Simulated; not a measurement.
Tm I, 69 electrons, occupied as [Kr] 4d10 4f13 5s2 5p5.5 6s2 7s0.5 (fractional occupations, a model configuration). Method: scalar-relativistic Kohn-Sham, LDA (Slater exchange, Perdew-Wang correlation), spin-polarised, spherical densities, point nucleus; open shells are filled with parallel spins first (spin-orbit coupling, left out, can overturn this in heavy ions); computed with a radial shooting solver on a logarithmic mesh with Libxc functionals.

Unscreened Slater integrals over Kohn-Sham orbitals (cm^-1). They are taken over the spin-up orbitals. Empty in this configuration: 6p.

\begin{tabular}{lr}
integral & value \\ \hline
F0(7s,7s) & 18826 \\
F0(7s,6s) & 23769 \\
G0(7s,6s) & 1050.2 \\
F0(7s,4f) & 25313 \\
G3(7s,4f) & 245.32 \\
F0(7s,5p) & 24990 \\
G1(7s,5p) & 479.59 \\
F0(7s,6p) & 22859 \\
G1(7s,6p) & 3502.2 \\
F0(6s,6s) & 55070 \\
F0(6s,4f) & 72113 \\
G3(6s,4f) & 2554.8 \\
F0(6s,5p) & 68967 \\
G1(6s,5p) & 5299.3 \\
F0(6s,6p) & 44499 \\
G1(6s,6p) & 25275 \\
F0(4f,4f) & 262070 \\
F2(4f,4f) & 121010 \\
F4(4f,4f) & 75271 \\
F6(4f,4f) & 53974 \\
F0(4f,5p) & 163180 \\
F2(4f,5p) & 55032 \\
G2(4f,5p) & 29710 \\
G4(4f,5p) & 22511 \\
F0(4f,6p) & 51797 \\
F2(4f,6p) & 4870.3 \\
G2(4f,6p) & 1273.5 \\
G4(4f,6p) & 1122.9 \\
F0(5p,5p) & 135950 \\
F2(5p,5p) & 72769 \\
F0(5p,6p) & 50306 \\
F2(5p,6p) & 9296.1 \\
G0(5p,6p) & 1716.8 \\
G2(5p,6p) & 2241.3 \\
F0(6p,6p) & 38658 \\
F2(6p,6p) & 20336 \\
\end{tabular}

Derived for the open shells (J is the average intra-shell exchange parameter used in DFT+U). 4f: F4/F2 = 0.622, F6/F2 = 0.446, J = (286 F2 + 195 F4 + 250 F6)/6435 = 9756 cm^-1. 5p: J = F2/5 = 14550 cm^-1.

Run time: the calculation behind this needed 0.48 s of wall time on one thread (processor not recorded).
